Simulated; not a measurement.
Harmonic frequencies (cm⁻¹) at PBE0-D4/def2-TZVP from the program: 47, 61, 174, 235, 250, 256, 312, 505, 628, 662, 731, 853, 866, 976, 1038, 1105, 1137, 1161, 1242, 1277, 1344, 1370, 1416, 1440, 1488, 1801, 3038, 3075, 3175, 3179.

Each molecule was computed in one conformer, which needn't be the lowest.

(1) Which molecule is it?
A. `CC(C)(O)F`
B. `CCCF`
C. `F[C@@H]1C[C@@H](F)C1(F)F`
D. `FC/C=C(/F)C(F)F`

Answers

(1) D.

Wall times of runs on species here: PBE0-D4/def2-TZVP vibrational analysis (4 runs), 71 s to 3.2 min each. They ran on 4 to 8 threads of Arm Neoverse V1 or Intel Xeon Platinum 8175M. Shared hosts; development build.
